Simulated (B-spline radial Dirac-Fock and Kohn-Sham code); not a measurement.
# Hs³³⁺: scattering cross sections and density moments

System: Hs³³⁺, 1s2 2s2 2p6 3s2 3p6 3d10 4s2 4p6 4d10 4f14 5s2 5p6 5d7 (predicted ground configuration).

Model: relativistic Hartree-Fock (Dirac-Fock) wave functions, averaged over the configuration. Program: a B-spline atomic structure program.

| Item | Value |
| --- | --- |
| Sum of ⟨r⟩ | 19.04 bohr |
| Sum of ⟨r²⟩ | 7.791 bohr² |
| Sum of ⟨1/r⟩ | 1041.6 per bohr |
| Langevin diamagnetic susceptibility | -6.17 × 10⁻⁶ cm³/mol |
| Lamb shielding (α²/3)Σ⟨1/r⟩ | 18490 ppm |

Coherent scattering is the Thomson cross section weighted by f₀², without anomalous dispersion; incoherent scattering is Klein-Nishina weighted by S. The Lamb formula is the non-relativistic shielding expression. Electron correlation is left out. A dash stands where the photon energy is too low for the impulse approximation behind that column.

```
hν (keV)  coherent (b)  incoherent (b)  incoherent per electron (b)
       1          3723               –                            –
       5          3329               –                            –
      10          2523           6.062                       0.0808
 17.4793          1601           11.42                        0.152
      30         862.4           17.51                        0.233
      50         429.9           22.98                        0.306
     200         45.82           26.34                        0.351
    1000         2.409           15.49                        0.207
```

Incoherent scattering overtakes coherent scattering between 200 and 1000 keV.

Values without a named source are computed, but for edge energies of neutral atoms, which are taken from tables.
